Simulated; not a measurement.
Isoelectronic series with 8 electrons, each ion in its NIST ground configuration. Calculated with a radial shooting solver on a logarithmic mesh with Libxc functionals: non-relativistic Kohn-Sham, r2SCAN, spin-polarised, spherical densities, point nucleus; open shells are filled with parallel spins first (spin-orbit coupling, left out, can overturn this in heavy ions); meta-GGA in the generalised Kohn-Sham scheme. Total energies (hartree) and orbital eigenvalues (eV):

ion,configuration,E (hartree),2p down,2p up
O,[He] 2s2 2p4,-75.03333,-6.7918,-10.9623
Al5+,[He] 2s2 2p4,-230.24339,-171.5357,-181.5691
Ar10+,[He] 2s2 2p4,-473.07264,-508.5682,-524.4047
V15+,[He] 2s2 2p4,-803.43144,-1016.137,-1037.772
Ni20+,[He] 2s2 2p4,-1221.30220,-1693.961,-1721.392
As25+,[He] 2s2 2p4,-1726.67899,-2541.945,-2575.174
Sr30+,[He] 2s2 2p4,-2319.55923,-3560.053,-3599.079
Tc35+,[He] 2s2 2p4,-2999.94164,-4748.263,-4793.088
Cd40+,[He] 2s2 2p4,-3767.82549,-6106.566,-6157.190
I45+,[He] 2s2 2p4,-4623.21036,-7634.956,-7691.378
Ce50+,[He] 2s2 2p4,-5566.0960,-9333.427,-9395.648
Eu55+,[He] 2s2 2p4,-6596.4821,-11201.98,-11270.00
Er60+,[He] 2s2 2p4,-7714.3687,-13240.61,-13314.42
Ta65+,[He] 2s2 2p4,-8919.7556,-15449.31,-15528.93
Pt70+,[He] 2s2 2p4,-10212.6428,-17828.09,-17913.51
Bi75+,[He] 2s2 2p4,-11593.0302,-20376.94,-20468.16
Ra80+,[He] 2s2 2p4,-13060.9178,-23095.87,-23192.89
Np85+,[He] 2s2 2p4,-14616.3055,-25984.87,-26087.69
Cf90+,[He] 2s2 2p4,-16259.1934,-29043.94,-29152.56
Lr95+,[He] 2s2 2p4,-17989.5813,-32273.09,-32387.50
Hs100+,[He] 2s2 2p4,-19807.4694,-35672.31,-35792.52

Timing: 21 timed runs behind this took 0.05 to 0.09 s of wall time each (median 0.06 s), on one thread (processor not recorded).
